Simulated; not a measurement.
Task: These are the eigenvalues of the occupied orbitals of an atom or ion with whole-number occupations (hartree). Method: scalar-relativistic Kohn-Sham, PBE, spin-unpolarised, spherical densities, point nucleus; computed with a radial shooting solver on a logarithmic mesh with Libxc functionals.

orbital  eigenvalue
1s        -3534.816
2s        -648.0909
2p        -552.3253
3s        -164.7292
3p        -137.5676
3d        -111.2064
4s        -45.38696
4p        -36.48141
4d        -26.58699
4f        -15.75784
5s        -15.09587
5p        -12.36828
5d         -9.19650

Which element is it, and in what charge state? The configuration may be excited.

Result: Z = 85, astatine, charge +13: At13+ in [Xe] 4f14 5d4. The list shows which subshells hold electrons but not how many an open one holds; the 1s level, -3534.8 hartree, gives Z - s = 84.1 by -(Z - s)^2/2, which with screening and relativity narrows Z to a few neighbours, and the depths of the outer levels then fix element, charge and occupations together.

Cost: the calculation behind this took 0.17 s on one thread (processor not recorded).
